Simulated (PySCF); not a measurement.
Match the calculated data to a structure.

All candidates are C3H11GeNO.

* Polarisability: 83.0 au [B3LYP/def2-SVPD]
* NMR, other nuclei: isotropic shieldings of nuclei other than C and H, by class: 237 (1 N), 258 (1 O), 1333 (1 Ge) ppm [GIAO KT2/pcSseg-1]
* 1H NMR: chemical shifts (computed TMS as zero) by class: 5.22 (2 H), 3.56 (2 H), 1.54 (2 H), 0.85 (3 H), 0.79 (2 H) ppm [GIAO KT2/pcSseg-1]
* Rotational structure: rotational constants A, B, C: 9.501, 0.805, 0.764 GHz [PBE0-D3(BJ)/def2-SVP]
* Valence photoelectron: vertical ionisation energy: 9.63 eV [ΔSCF B3LYP/def2-SVPD]
* 13C NMR: chemical shifts (computed TMS as zero) by class: 70.2 (1 C), 30.8 (1 C), 10.8 (1 C) ppm [GIAO KT2/pcSseg-1]
* UV, first state: lowest singlet excitation: 6.48 eV (191 nm, f = 0.042) [TDDFT B3LYP/def2-SVPD]
* Dipole: 0.30 D [B3LYP/def2-SVPD]
* XPS: C1s 290.4, C1s 290.6, C1s 291.7, N1s 404.7, O1s 537.1 eV [ΔSCF SCAN, pcX-2 on the ionised atom, pcseg-1 elsewhere, spin-free X2C]

Gas-phase values; electronic properties from PySCF, density fitting. Levels stand in brackets. Geometry: PBE0-D3(BJ)/def2-SVP, one conformer, isolated molecule. Relativistic effects, spin–orbit coupling among them, are left out (core-ionisation runs apart) although an element past zinc is present. NMR classes are plain means over equivalent atoms (diastereotopic ones count apart unless rotation or inversion swaps them), as if these changed places fast.

Question: Which candidate is it?
A. `CCC[O][GeH2][NH2]`
B. `CC(C)[O][GeH2][NH2]`
C. `CC[O][GeH2][NH]C`

Answer: A. It is `CCC[O][GeH2][NH2]`. Numbering: `[CH3:1][CH2:2][CH2:3][O:4][GeH2:5][NH2:6]`. 3 carbons fall into 3 classes; from least to most shielded: sp3 carbon bound to oxygen [C3] (70.2 ppm), chain CH2 carbon [C2] (30.8 ppm), methyl carbon [C1] (10.8 ppm). Hydrogen classes from least to most shielded: 2 H on a germanium bonded to N, O and 2 H, Ge5 (5.22 ppm), 2 H on an sp3 carbon bound to oxygen, C3 (3.56 ppm), 2 H on a chain CH2 carbon, C2 (1.54 ppm), 3 H on a methyl carbon, C1 (0.85 ppm), 2 H on a nitrogen bonded to Ge and 2 H, N6 (0.79 ppm). The other shieldings belong to: 237 ppm, nitrogen bonded to Ge and 2 H [N6]; 258 ppm, oxygen bonded to C and Ge [O4]; 1333 ppm, germanium bonded to N, O and 2 H [Ge5]. The core levels belong to: C1s 290.4 eV, chain CH2 carbon [C2]; C1s 290.6 eV, methyl carbon [C1]; C1s 291.7 eV, sp3 carbon bound to oxygen [C3]; N1s 404.7 eV, nitrogen bonded to Ge and 2 H [N6]; O1s 537.1 eV, oxygen bonded to C and Ge [O4]. No core level of Ge was computed. The first electron is taken from the HOMO, whose largest Löwdin shares are 0.58 on the oxygen bonded to C and Ge, 0.14 on the sp3 carbon bound to oxygen, 0.07 on the germanium bonded to N, O and 2 H and 0.06 on a methylene hydrogen. By its constants the optimised geometry is an asymmetric top. NMR values of atoms bound to Ge lack the spin–orbit term that these neighbours bring.

The others, at the same levels:
- `CC(C)[O][GeH2][NH2]` fails: its computed core binding energies are C1s 290.3 (×2), C1s 291.8, N1s 404.6, O1s 536.9 eV, rotational constant A is 5.348 GHz (against 9.501 GHz) and smallest rotational constant is 1.028 GHz (against 0.764 GHz).
- `CC[O][GeH2][NH]C` fails: its computed lowest singlet excitation is 5.74 eV (216 nm, f = 0.006) (against 6.48 eV), vertical ionisation energy is 8.69 eV (against 9.63 eV) and static isotropic polarisability is 81.4 au (against 83.0 au).

Each candidate is one conformer, not necessarily the lowest. Dipoles, sizes and rotational constants follow the conformer. The torsions of the flexible species, by atom-mapped SMILES:
- `[CH3:1][CH2:2][CH2:3][O:4][GeH2:5][NH2:6]`: C1–C2–C3–O4 180°, C2–C3–O4–Ge5 -178°, C3–O4–Ge5–N6 179°, H–N6–Ge5–O4 63°, H–N6–Ge5–O4 -63°
- `[CH3:1][CH:2]([CH3:3])[O:4][GeH2:5][NH2:6]`: C1–C2–O4–Ge5 -157°, C2–O4–Ge5–N6 156°, H–N6–Ge5–O4 72°, H–N6–Ge5–O4 -55°
- `[CH3:1][CH2:2][O:3][GeH2:4][NH:5][CH3:6]`: C1–C2–O3–Ge4 -94°, C2–O3–Ge4–N5 61°, O3–Ge4–N5–C6 -83°

Time and hardware: 7 timed runs behind this (inputs of 17 atoms) needed 32 s to 4.5 min of wall time each (median 68 s), on one thread of Arm Neoverse V1 (where recorded). Among them: KT2/pcSseg-1 NMR shielding, 32 s; PBE0-D3(BJ)/def2-SVP geometry optimisation (2 runs), 68 s to 3.9 min each; TDDFT B3LYP/def2-SVPD (2 runs), 2.4 to 4.5 min each. The times give a sense of scale, and aren't a controlled comparison. Some hosts were shared with other jobs, which can slow a run.
